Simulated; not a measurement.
Program: an electronic-structure code.

The input (input.yaml):

```yaml
crystal:
  periodic: [false, false, false]
  atoms:
    - { symbol: B, position_ang: [0.068502, -0.771907, 0.167285] }
    - { symbol: "N", position_ang: [-0.013969, -0.206774, 1.445711] }
    - { symbol: H, position_ang: [-0.892556, -0.117728, 1.952051] }
    - { symbol: H, position_ang: [0.813534, 0.09891, 1.957468] }
    - { symbol: F, position_ang: [1.260245, -0.901376, -0.455341] }
    - { symbol: Cl, position_ang: [-1.395167, -1.335319, -0.683231] }
    - { symbol: H, position_ang: [-0.623079, 3.217827, 1.364427] }
    - { symbol: H, position_ang: [0.218502, -0.671907, 0.167285] }
basis:
  gaussian: { orbitals: cc-pVDZ }
hamiltonian:
  xc: pbe
neb:
  order_check: false
  images: 7
  f_tol: 0.05
  max_iterations: 8
  final_atoms:
    - { symbol: B, position_ang: [0.01841109, 0.35914836, 0.06339577] }
    - { symbol: "N", position_ang: [-0.1947268, 0.3580167, 1.70433095] }
    - { symbol: H, position_ang: [-0.44539658, -0.59353014, 2.01897203] }
    - { symbol: H, position_ang: [0.65985903, 0.65242981, 2.20266601] }
    - { symbol: F, position_ang: [1.09646365, -0.49793609, -0.14612875] }
    - { symbol: Cl, position_ang: [-1.60892314, -0.33803071, -0.55231061] }
    - { symbol: H, position_ang: [0.18147174, 1.52729726, -0.2648121] }
    - { symbol: H, position_ang: [-0.965257, 0.98640581, 1.97428669] }
  initial_path: idpp
```

Launched with:

```bash
$ dft run input.yaml --threads 1 --pin off --max-ram 2048MiB --backend cpu --events-out ev --progress --plain --runs-dir out
```

Is this a sound run?

The last atom was typed 0.18 Å from the first. The program accepted the input, but its numbers aren't properties of this system. The run was cut off at its time limit.

```
WARN: NEB end point (image 0): max|allowed force component| = 1.379e3 eV/Å (the criterion of neb.relax_end_points is 1.000e-2). That is over neb.f_tol: it is no minimum, so the barrier can be far off. Relax it first
NEB end point (image 8): max|allowed force component| = 1.165e-2 eV/Å (the criterion of neb.relax_end_points is 1.000e-2)
NEB iter   1: max|band force component| = 2.188e2 eV/Å  barrier→ = 0.0000 eV  barrier← = 206.5979 eV  Δτ_max = 0.2000 Å  (507 SCF iters)
NEB iter   2: max|band force component| = 5.920e1 eV/Å  barrier→ = 0.0000 eV  barrier← = 206.5979 eV  Δτ_max = 0.2000 Å  (372 SCF iters)
NEB iter   3: max|band force component| = 3.679e1 eV/Å  barrier→ = 0.0000 eV  barrier← = 206.5979 eV  Δτ_max = 0.2000 Å  (366 SCF iters)
Error: SIGTERM received: run cancelled behind 411 evaluations of the mean field
```

The PBE/cc-pVDZ path search behind this (8 atoms in its input) was stopped at its time limit after 90 s of wall time on one thread of Arm Neoverse V1, with a peak memory of 0.15 GiB. The host was shared with other jobs. The program was a development build.
